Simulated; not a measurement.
# Two structures, one formula

The two ends of one reaction step of C2H7BClN, closed shell (PBE0-D4/def2-TZVP).

A:

```
12
angstrom
B 0.3631 -0.3390 -0.9645
Cl 2.4818 2.4830 -1.7952
N -0.3944 -0.5671 0.1101
C -1.2951 -1.2593 0.9668
C 0.2982 0.7172 0.2100
H 1.6693 1.6484 -1.2247
H 0.7322 -0.7473 -2.0109
H -0.8284 -1.4599 1.9363
H -2.1965 -0.6637 1.1415
H -1.5814 -2.2075 0.5097
H 1.0796 0.7862 0.9692
H -0.3286 1.6090 0.1516
```

B:

```
12
angstrom
B 0.8956 -0.3042 -1.2225
Cl 1.5005 -1.9386 -1.5418
N 0.0924 -0.0204 -0.1305
C -0.3473 -0.9750 0.8603
C -0.3896 1.3213 0.1114
H -0.0263 1.9936 -0.6642
H 1.2038 0.5580 -1.9855
H 0.0029 -0.6827 1.8563
H -1.4415 -1.0204 0.8894
H 0.0392 -1.9649 0.6287
H -0.0447 1.6878 1.0848
H -1.4851 1.3455 0.1135
```

Program: an electronic-structure code. Basis: def2-TZVPP. Cores are frozen in the correlated methods. B3LYP uses VWN-RPA correlation.

(1) Which structure is lower at CCSD(T), and by how much? (To be estimated.)

T1 diagnostic: at most 0.012.

Results:

(1) Computed: B, by 67.19 kcal/mol (electronic energy, against the other). By their contacts, A is a complex of C₂H₆BN ([CH3][N]1[BH][CH2]1) + HCl and B is C₂H₇BClN ([CH3][N]([CH3])[BH][Cl]).

All methods give the same order:

```json
{"method": "SPW92", "E(B) − E(A) (kcal/mol)": "-66.09"}
{"method": "PBE-D4", "E(B) − E(A) (kcal/mol)": "-62.92"}
{"method": "BLYP-D4", "E(B) − E(A) (kcal/mol)": "-63.38"}
{"method": "r2SCAN-D4", "E(B) − E(A) (kcal/mol)": "-66.10"}
{"method": "B97M-V", "E(B) − E(A) (kcal/mol)": "-65.77"}
{"method": "PBE0-D4", "E(B) − E(A) (kcal/mol)": "-65.72"}
{"method": "B3LYP-D4", "E(B) − E(A) (kcal/mol)": "-65.60"}
{"method": "r2SCAN0-D4", "E(B) − E(A) (kcal/mol)": "-67.62"}
{"method": "BHLYP-D4", "E(B) − E(A) (kcal/mol)": "-69.14"}
{"method": "CAM-B3LYP-D4", "E(B) − E(A) (kcal/mol)": "-66.62"}
{"method": "wB97X-V", "E(B) − E(A) (kcal/mol)": "-66.57"}
{"method": "wB97M-V", "E(B) − E(A) (kcal/mol)": "-66.01"}
{"method": "B2PLYP", "E(B) − E(A) (kcal/mol)": "-65.94"}
{"method": "PBE-QIDH", "E(B) − E(A) (kcal/mol)": "-67.98"}
{"method": "RPA on PBE", "E(B) − E(A) (kcal/mol)": "-66.31"}
{"method": "HF", "E(B) − E(A) (kcal/mol)": "-69.72"}
{"method": "MP2", "E(B) − E(A) (kcal/mol)": "-67.41"}
{"method": "CCSD", "E(B) − E(A) (kcal/mol)": "-67.52"}
{"method": "CCSD(T)", "E(B) − E(A) (kcal/mol)": "-67.19"}
```

Labels in which every atom is bracketed show which atoms are joined, not bond orders.

For scale, one of the runs: CCSD(T)/def2-TZVPP, 264 basis functions, launched by `dft run in.yaml --threads 8 --pin off --events-out ev --progress --plain --max-ram 19148MiB`. Time: 69 s of wall clock on 8 CPU threads of an Arm Neoverse V2; the host was shared. Peak host memory: 6.6 GiB.
